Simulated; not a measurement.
All-electron atom: Er4+ in [Kr] 4d10 4f10 5s1 5p6 6p1 (not the ground configuration).

Calculated with a radial shooting solver on a logarithmic mesh with Libxc functionals: Dirac Kohn-Sham, PBE, spin-unpolarised, spherical densities, point nucleus; open shells fill j = l - 1/2 first.

Energy parts (eV):
total: -356299.62
kinetic: 393369.49
electron-nucleus: -877747.44
Hartree: 135612.92
exchange-correlation: -7534.59

Orbitals (lengths in bohr, moments of r in powers of bohr):
1s1/2: occ. 2; eigenvalue (eV) -57372.33; <r^4> 8.641e-07; <r^2> 0.0005677
2s1/2: occ. 2; eigenvalue (eV) -9686.093; <r^4> 0.0001338; <r^2> 0.008775
2p1/2: occ. 2; eigenvalue (eV) -9227.764; <r^4> 0.00008190; <r^2> 0.006330
2p3/2: occ. 4; eigenvalue (eV) -8310.912; <r^4> 0.0001118; <r^2> 0.007549
3s1/2: occ. 2; eigenvalue (eV) -2221.041; <r^4> 0.005076; <r^2> 0.05794
3p1/2: occ. 2; eigenvalue (eV) -2020.149; <r^4> 0.004558; <r^2> 0.05363
3p3/2: occ. 4; eigenvalue (eV) -1827.613; <r^4> 0.005746; <r^2> 0.06047
3d3/2: occ. 4; eigenvalue (eV) -1484.403; <r^4> 0.004042; <r^2> 0.04765
3d5/2: occ. 6; eigenvalue (eV) -1442.342; <r^4> 0.004340; <r^2> 0.04954
4s1/2: occ. 2; eigenvalue (eV) -489.7819; <r^4> 0.1226; <r^2> 0.2904
4p1/2: occ. 2; eigenvalue (eV) -409.4411; <r^4> 0.1371; <r^2> 0.3029
4p3/2: occ. 4; eigenvalue (eV) -365.8437; <r^4> 0.1728; <r^2> 0.3401
4d3/2: occ. 4; eigenvalue (eV) -233.5584; <r^4> 0.2351; <r^2> 0.3810
4d5/2: occ. 6; eigenvalue (eV) -225.5772; <r^4> 0.2531; <r^2> 0.3953
4f5/2: occ. 6; eigenvalue (eV) -65.2110; <r^4> 0.9391; <r^2> 0.6378
4f7/2: occ. 4; eigenvalue (eV) -63.9652; <r^4> 0.9904; <r^2> 0.6543
5s1/2: occ. 1; eigenvalue (eV) -106.4709; <r^4> 3.622; <r^2> 1.583
5p1/2: occ. 2; eigenvalue (eV) -82.8249; <r^4> 5.346; <r^2> 1.901
5p3/2: occ. 4; eigenvalue (eV) -76.0502; <r^4> 6.757; <r^2> 2.139
6p1/2: occ. 1; eigenvalue (eV) -30.1347; <r^4> 134.2; <r^2> 9.824
6p3/2: occ. 0; eigenvalue (eV) -28.7333; <r^4> 159.1; <r^2> 10.72

The highest occupied level is 6p1/2 at -30.135 eV. The density falls to 0.001 e/bohr^3 at r = 4.01 bohr.

The calculation behind this took 0.17 s of wall time on one thread (processor not recorded).
